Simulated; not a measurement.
Problem. These are the eigenvalues of the occupied orbitals of an atom or ion with whole-number occupations (eV). Calculated with a radial shooting solver on a logarithmic mesh with Libxc functionals: scalar-relativistic Kohn-Sham, PBE, spin-unpolarised, spherical densities, point nucleus.

1s: -214645.4
2s: -44569.54
2p: -32101.41
3s: -12044.75
3p: -8746.289
3d: -6981.896
4s: -3511.706
4p: -2450.809
4d: -1780.777
4f: -1177.867
5s: -952.1170
5p: -597.1364
5d: -349.5638
6s: -194.4087
5f: -125.5530
6p: -94.2019
6d: -26.2968
7s: -22.0267
7p: -5.1803

Which element is it, and in what charge state? The configuration may be excited.

Solution. Z = 116, livermorium, charge 0: Lv in [Rn] 5f14 6d10 7s2 7p4. The list shows which subshells hold electrons but not how many an open one holds; the 1s level, -7888.1 hartree, gives Z - s = 125.6 by -(Z - s)^2/2, which with screening and relativity narrows Z to a few neighbours, and the depths of the outer levels then fix element, charge and occupations together.

Run time: the calculation behind this took 0.23 s on one thread (processor not recorded).
